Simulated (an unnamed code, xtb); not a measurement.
One start relaxed at several levels (xtb for GFN2-xTB, else the unnamed code in def2-TZVP; the unnamed code runs restricted): AlGaF4, start arrangement: two intended bridges, folded.

```xyz
6

Al    -0.1376    -0.9736    -0.7779
Ga     0.6133     0.6181     0.8975
F     -0.6877    -2.1396    -2.0052
F      1.1664     1.7907     2.1317
F      0.1592     0.9182    -0.9461
F     -1.1139    -0.2138     0.6999
```
Charge 0, spin multiplicity 1.

Bonds are judged by distance (1.2 times the sum of covalent radii, 1.32 for bridging hydrogen, 1.5 where pieces are held stiffly; atoms across a flat four-ring of two O, N, S or halogen bridges, and doubly bridged s-block atoms, are not joined).

| level | first stationary point | lowering from it (kcal/mol) | final structure | point group | Al–F bonds (Å) | Al–Ga bonds (Å) | F–Ga bonds (Å) | lowest mode (cm⁻¹) | rough cost (core-s, shared machine) |
|---|---|---|---|---|---|---|---|---|---|
| GFN2-xTB | very flat minimum (lowest mode 9 cm⁻¹; its symmetry is not resolved) | 0.0 | three-dimensional, 5 bonds (1 Al with 4 neighbours, 4 F with 1 neighbour, 1 Ga with 2 neighbours) | C3v | 1.640 | 2.478 | 1.767 | 9 | - |
| PBE-D3(BJ) | minimum | 0.0 | three-dimensional, 5 bonds (1 Al with 4 neighbours, 4 F with 1 neighbour, 1 Ga with 2 neighbours) | C3v | (withheld) | (withheld) | 1.767 | 38 | 300 |

### Question
Estimate the withheld PBE-D3(BJ) entries.

### Answer

- PBE-D3(BJ), Al–F bonds (Å): 1.663
- PBE-D3(BJ), Al–Ga bonds (Å): 2.701
